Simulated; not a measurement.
Total energies of benzotrithiophene, `c1cc2c(s1)c1ccsc1c1ccsc21` from the program at PBE0-D4/def2-SVP, gas phase (1 Eh = 27.2114 eV = 2625.5 kJ/mol). The reference geometry is relaxed at PBE-D4/def2-SVP.

```xyz
21

C     3.430   -0.732   -0.505
C     2.483   -0.298   -1.401
C     1.192   -0.115   -0.797
C     1.203   -0.428    0.588
S     2.792   -0.935    1.104
C     0.038   -0.323    1.401
C    -0.145   -0.591    2.801
C    -1.435   -0.367    3.219
S    -2.475    0.178    1.932
C    -1.163    0.112    0.781
C    -1.229    0.438   -0.604
C    -2.338    0.889   -1.400
C    -1.995    1.099   -2.714
S    -0.317    0.758   -3.036
C    -0.040    0.316   -1.369
H     4.487   -0.950   -0.695
H     2.695   -0.112   -2.462
H     0.655   -0.938    3.469
H    -1.847   -0.490    4.227
H    -3.350    1.050   -1.006
H    -2.640    1.441   -3.532
```

```json
{"state": "charge 0 singlet", "geometry": "reference", "energy (Eh)": "-1653.86647"}
{"state": "charge 1 doublet", "geometry": "reference", "energy (Eh)": "-1653.58735"}
{"state": "charge 1 doublet", "geometry": "relaxed at PBE-D4/def2-SVP", "energy (Eh)": "-1653.59057"}
{"state": "charge -1 doublet", "geometry": "reference", "energy (Eh)": "-1653.85070"}
{"state": "charge -1 doublet", "geometry": "relaxed at PBE-D4/def2-SVP", "energy (Eh)": "-1653.85145"}
{"state": "free C atom (triplet)", "geometry": "–", "energy (Eh)": "-37.76066"}
{"state": "free S atom (triplet)", "geometry": "–", "energy (Eh)": "-397.83788"}
{"state": "free H atom (doublet)", "geometry": "–", "energy (Eh)": "-0.50029"}
```

Problem. Work out the vertical ionisation energy to the doublet.

Solution. E(charge 1 doublet) − E(charge 0 singlet) = -1653.58735 − (-1653.86647) = 0.27912 Eh = 7.60 eV. For comparison, −ε of the highest occupied level is 6.12 eV at this level, 1.48 eV less.

Problem. Work out the vertical electron affinity, to the doublet.

Solution. E(charge 0 singlet) − E(charge -1 doublet) = -1653.86647 − (-1653.85070) = -0.01577 Eh = -0.43 eV; negative, so the extra electron isn't bound. The basis lacks diffuse functions, which makes affinities too small.

Problem. Give the fundamental gap IE − EA, the Mulliken electronegativity (IE + EA)/2 and the hardness (IE − EA)/2.

Solution. From the values in Eh: IE − EA = 0.27912 − (-0.01577) = 0.29489 Eh = 8.02 eV; (IE + EA)/2 = 3.58 eV; (IE − EA)/2 = 4.01 eV. The HOMO–LUMO gap of the same run is 5.16 eV, 2.86 eV smaller than the fundamental gap.

Problem. How much does the charge 1 doublet relax, and what is the adiabatic ionisation energy?

Solution. Relaxation: -1653.58735 − (-1653.59057) = 0.00322 Eh = 0.09 eV. Adiabatic ionisation energy: 0.27590 Eh = 7.51 eV, without zero-point energy. 

Problem. How much does the charge -1 doublet relax, and what is the adiabatic electron affinity?

Solution. Relaxation: -1653.85070 − (-1653.85145) = 0.00075 Eh = 0.02 eV. Adiabatic electron affinity: -0.01502 Eh = -0.41 eV, without zero-point energy. 

Problem. What is the binding energy per atom against free atoms?

Solution. Atoms: 12 × (-37.76066) + 3 × (-397.83788) + 6 × (-0.50029) = -1649.64330 Eh. Binding: -1649.64330 − (-1653.86647) = 4.22317 Eh = 114.92 eV, or 5.47 eV for each of 21 atoms (no zero-point energy, no counterpoise term).

At PBE0-D4/def2-SVP the highest occupied level of the charge -1 doublet lies above zero (up to 1.90 eV). By energy differences it is unbound by 0.43 eV (vertical, against the charge 0 singlet, at PBE0-D4/def2-SVP) and held by the finite basis. At PBE0-D4/def2-SVP the highest occupied level of the relaxed charge -1 doublet lies above zero (up to 1.67 eV). By energy differences it is unbound by 0.41 eV (each at its own geometry, against the charge 0 singlet, at PBE0-D4/def2-SVP) and held by the finite basis.

Timing: 5 timed runs behind this (PBE0-D4/def2-SVP single point; inputs of 21 atoms) took 14 to 56 s of wall time each (median 34 s), on 4 threads of Arm Neoverse V1. Launch command: `dft run in.yaml --threads 4 --pin off --events-out ev --progress --plain --max-ram 6963MiB`. The hosts were shared with other jobs. The program was a development build.
